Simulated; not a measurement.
**Nudged elastic band run: B2H4OSi**

Input file:

```yaml
crystal:
  periodic: [false, false, false]
  atoms:
    - { symbol: B, position_ang: [-1.298289, 0.787992, -0.472599] }
    - { symbol: B, position_ang: [0.177766, 0.123002, -0.664199] }
    - { symbol: Si, position_ang: [1.122548, -0.832632, 0.836732] }
    - { symbol: O, position_ang: [0.899955, -2.32701, 1.1454] }
    - { symbol: H, position_ang: [-1.435162, 1.939988, -0.127144] }
    - { symbol: H, position_ang: [-2.305715, 0.138304, -0.633128] }
    - { symbol: H, position_ang: [0.7743, 0.146509, -1.716721] }
    - { symbol: H, position_ang: [2.064588, 0.023858, 1.63164] }
basis:
  gaussian: { orbitals: def2-SVP }
hamiltonian:
  xc: b3lyp
neb:
  order_check: false
  images: 7
  f_tol: 0.05
  max_iterations: 60
  initial_path: idpp
  final_atoms:
    - { symbol: B, position_ang: [-1.30715901, 0.7719111, -0.47910541] }
    - { symbol: B, position_ang: [0.2055451, 0.18479317, -0.63576628] }
    - { symbol: Si, position_ang: [1.12596409, -0.83160432, 0.83922517] }
    - { symbol: O, position_ang: [1.93038189, -0.13933932, 1.95784961] }
    - { symbol: H, position_ang: [-1.50807127, 1.8635603, 0.00107349] }
    - { symbol: H, position_ang: [-2.27914868, 0.12809945, -0.80381768] }
    - { symbol: H, position_ang: [0.86504894, 0.34463715, -1.63800057] }
    - { symbol: H, position_ang: [0.96742995, -2.32204653, 0.75852267] }
```

Launched with:

```bash
$ dft run input.yaml --threads 1 --pin off --max-ram 2048MiB --backend cpu --events-out ev --progress --plain --runs-dir out
```

Output, in part (warnings, iteration lines, the closing report on the highest movable image, with atoms numbered from 0):

```
NEB end point (image 0): max|allowed force component| = 9.025e-3 eV/Å (the criterion of neb.relax_end_points is 1.000e-2)
NEB end point (image 8): max|allowed force component| = 7.668e-3 eV/Å (the criterion of neb.relax_end_points is 1.000e-2)
NEB iter   1: max|band force component| = 9.365e-1 eV/Å  barrier→ = 0.1360 eV  barrier← = 0.1361 eV  Δτ_max = 0.0647 Å  (237 SCF iters)
NEB iter   2: max|band force component| = 2.813e-1 eV/Å  barrier→ = 0.0953 eV  barrier← = 0.0953 eV  CI = image 4  Δτ_max = 0.0547 Å  (209 SCF iters)
NEB iter   3: max|band force component| = 2.600e-1 eV/Å  barrier→ = 0.0881 eV  barrier← = 0.0882 eV  CI = image 4  Δτ_max = 0.0556 Å  (213 SCF iters)
NEB iter   4: max|band force component| = 1.385e-1 eV/Å  barrier→ = 0.0820 eV  barrier← = 0.0820 eV  CI = image 4  Δτ_max = 0.0497 Å  (210 SCF iters)
NEB iter   5: max|band force component| = 9.060e-2 eV/Å  barrier→ = 0.0788 eV  barrier← = 0.0788 eV  CI = image 4  Δτ_max = 0.0562 Å  (184 SCF iters)
NEB iter   6: max|band force component| = 3.521e-2 eV/Å  barrier→ = 0.0764 eV  barrier← = 0.0765 eV  CI = image 4  Δτ_max = 0.0000 Å  (407 SCF iters)
Total energy: -11335.74959352 eV, -416.5811139150 hartree
Atom 0 at    -1.359839     0.440534    -0.609988 Å, force    -0.026860    -0.002004     0.004604 eV/Å
Atom 1 at     0.270519     0.466889    -0.559974 Å, force     0.033481     0.001881    -0.006540 eV/Å
Atom 2 at     1.146546    -0.673781     0.884475 Å, force    -0.026123     0.030835    -0.030513 eV/Å
Atom 3 at     0.308549    -1.511217     1.877617 Å, force     0.013789     0.000605    -0.002940 eV/Å
Atom 4 at    -2.031101     1.217811     0.030581 Å, force     0.004026    -0.000846     0.004649 eV/Å
Atom 5 at    -1.966071    -0.375181    -1.267271 Å, force     0.004041    -0.005178     0.001196 eV/Å
Atom 6 at     0.987343     1.098654    -1.299685 Å, force    -0.006491    -0.006201     0.008832 eV/Å
Atom 7 at     2.644045    -0.663697     0.944226 Å, force     0.004137    -0.019092     0.020711 eV/Å
Dipole moment:     0.261139     0.440637    -0.531335 e Å
```

It converged. A vibrational analysis at the climbing image gives one clearly imaginary mode, 65i cm⁻¹: a first-order saddle point.

Final band (atoms are numbered from 1 in the order of the input):

```tsv
image	path coordinate (Å)	energy (kcal/mol)	dihedral H7–B2–Si3–O4 (°)
0	0.00	0.0	-93
1	0.61	0.3	-113
2	1.21	1.1	-135
3	1.82	1.6	-157
4	2.42	1.8	180
5	3.03	1.6	156
6	3.64	1.0	134
7	4.24	0.3	113
8	4.85	0.0	92
```

The run took 2.1 min on 1 thread of Arm Neoverse V1, with other jobs on the host, peak memory 0.14 GiB.
